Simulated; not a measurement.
Job for the program: R-B3LYP-D3(BJ)/def2-SVP on C16H16O2 (SMILES c1ccc(OC2CCC2Oc2ccccc2)cc1).

Input:
```yaml
crystal:
  periodic: [false, false, false]
  atoms:
    - {symbol: C, position_ang: [1.08560000, 2.32560000, 1.07970000]}
    - {symbol: C, position_ang: [-0.31060000, 2.91830000, 1.31790000]}
    - {symbol: C, position_ang: [-0.93640000, 1.74220000, 0.55070000]}
    - {symbol: O, position_ang: [-1.98650000, 1.14320000, 1.25470000]}
    - {symbol: C, position_ang: [-2.60340000, 0.04310000, 0.72480000]}
    - {symbol: C, position_ang: [-3.68800000, -0.45050000, 1.44990000]}
    - {symbol: C, position_ang: [-4.37660000, -1.55890000, 1.00160000]}
    - {symbol: C, position_ang: [-3.99720000, -2.19020000, -0.17310000]}
    - {symbol: C, position_ang: [-2.92060000, -1.70200000, -0.88990000]}
    - {symbol: C, position_ang: [-2.21870000, -0.59130000, -0.45030000]}
    - {symbol: C, position_ang: [0.43390000, 1.02300000, 0.56920000]}
    - {symbol: O, position_ang: [0.80990000, 0.56920000, -0.70390000]}
    - {symbol: C, position_ang: [1.99250000, -0.09850000, -0.85100000]}
    - {symbol: C, position_ang: [2.92810000, -0.28470000, 0.15870000]}
    - {symbol: C, position_ang: [4.09510000, -0.98230000, -0.10700000]}
    - {symbol: C, position_ang: [4.34310000, -1.49350000, -1.36700000]}
    - {symbol: C, position_ang: [3.41080000, -1.30350000, -2.37520000]}
    - {symbol: C, position_ang: [2.24370000, -0.61290000, -2.12270000]}
    - {symbol: H, position_ang: [1.72090000, 2.23160000, 1.95660000]}
    - {symbol: H, position_ang: [1.63370000, 2.82970000, 0.28700000]}
    - {symbol: H, position_ang: [-0.61110000, 2.89980000, 2.36190000]}
    - {symbol: H, position_ang: [-0.49560000, 3.90460000, 0.90260000]}
    - {symbol: H, position_ang: [-1.23380000, 1.99820000, -0.47280000]}
    - {symbol: H, position_ang: [-3.96960000, 0.05280000, 2.36150000]}
    - {symbol: H, position_ang: [-5.21320000, -1.93380000, 1.57200000]}
    - {symbol: H, position_ang: [-4.53580000, -3.05780000, -0.52300000]}
    - {symbol: H, position_ang: [-2.61210000, -2.18960000, -1.80370000]}
    - {symbol: H, position_ang: [-1.37370000, -0.23800000, -1.01970000]}
    - {symbol: H, position_ang: [0.45310000, 0.20690000, 1.30160000]}
    - {symbol: H, position_ang: [2.76020000, 0.11180000, 1.14730000]}
    - {symbol: H, position_ang: [4.81610000, -1.12210000, 0.68510000]}
    - {symbol: H, position_ang: [5.25560000, -2.03500000, -1.56430000]}
    - {symbol: H, position_ang: [3.59350000, -1.69790000, -3.36360000]}
    - {symbol: H, position_ang: [1.50720000, -0.45770000, -2.89560000]}
basis:
  gaussian:
    orbitals: def2-SVP
hamiltonian:
  xc: b3lyp
  dispersion: d3bj
relax: {f_tol: 0.004, max_steps: 120}
scf: {lower_state_search: off}
```

Problem. What total energy does the run end on?

Solution. -769.2612 hartree.

Problem. How many basis functions does it have, and what does it roughly cost on one machine?

Solution. 332 functions; about 14 core-minutes (a rough figure).
